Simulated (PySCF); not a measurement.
# A survey of $^{29}$Si NMR shifts

Theoretical values (PySCF): GFN2-xTB structure, shieldings: GIAO PBE0/pcSseg-1. No solvent, relativity neglected, a single conformation, fast rotation and ring inversion assumed for equivalent nuclei.

Shieldings were converted by a linear fit to measured shifts: $^{29}$Si (scatter 8.9 ppm rms, 25.8 ppm with the 6 outliers that the fit left out vs TMS, solution or neat liquid). Occasional misses reach two or three times the rms, and more in compound classes unlike the fitted ones.

**Question.** Give the $^{29}$Si shifts of `CN[Si@@H]1[Si@H](N)S[Si@H]1[SiH3]`, `CO[C@@H]1[C@H]([SiH3])[C@@H]1OC`, `C=CC[Si](O)(O)CC`.

**Answer.** 
```
                                                      compound                                               environment  δ (ppm)
[CH3:1][NH:2][Si@@H:3]1[Si@H:4]([NH2:5])[S:6][Si@H:7]1[SiH3:8]  Si4: silicon bonded to N, S, Si, H, in a 4-membered ring      2.5
[CH3:1][NH:2][Si@@H:3]1[Si@H:4]([NH2:5])[S:6][Si@H:7]1[SiH3:8]   Si3: silicon bonded to N, 2 Si, H, in a 4-membered ring     -6.7
[CH3:1][NH:2][Si@@H:3]1[Si@H:4]([NH2:5])[S:6][Si@H:7]1[SiH3:8]   Si7: silicon bonded to S, 2 Si, H, in a 4-membered ring    -39.4
[CH3:1][NH:2][Si@@H:3]1[Si@H:4]([NH2:5])[S:6][Si@H:7]1[SiH3:8]                            Si8: silicon bonded to Si, 3 H    -98.0
                               CO[C@@H]1[C@H]([SiH3])[C@@H]1OC                                  silicon bonded to C, 3 H    -79.9
                                              C=CC[Si](O)(O)CC                                silicon bonded to 2 C, 2 O    -19.9
```

**Question.** Match the shifts -21.6, -31.4, -41.1, -62.6, -76.3, -111.2 ppm to `C=C(F)[Si@@H]1C[C@@H]1N(C)C`, `CO[C@@H]1[C@H]([SiH3])[C@@H]1CO`, `CC[SiH]1OCCCO1`, `CCCCC(=O)O[SiH3]`, `C=C/C(C)=N\[C@H]([SiH3])CF`, `CC/C=C\CO[SiH2]O`.

**Answer.** -21.6: CC[SiH]1OCCCO1 (silicon bonded to C, 2 O, H, in a 6-membered ring); -31.4: CC/C=C\CO[SiH2]O (silicon bonded to 2 O, 2 H); -41.1: CCCCC(=O)O[SiH3] (silicon bonded to O, 3 H); -62.6: C=C/C(C)=N\[C@H]([SiH3])CF (silicon bonded to C, 3 H); -76.3: CO[C@@H]1[C@H]([SiH3])[C@@H]1CO (silicon bonded to C, 3 H); -111.2: C=C(F)[Si@@H]1C[C@@H]1N(C)C (silicon bonded to 3 C, H, in a 3-membered ring).

Run times: 9 timed runs behind this (PBE0/pcSseg-1 NMR shielding; inputs of 20 to 21 atoms) took 33 s to 2.7 min of wall time each (median 74 s), on one thread of various AMD EPYC, Arm Neoverse and Intel Xeon processors. The hosts were shared with other jobs.
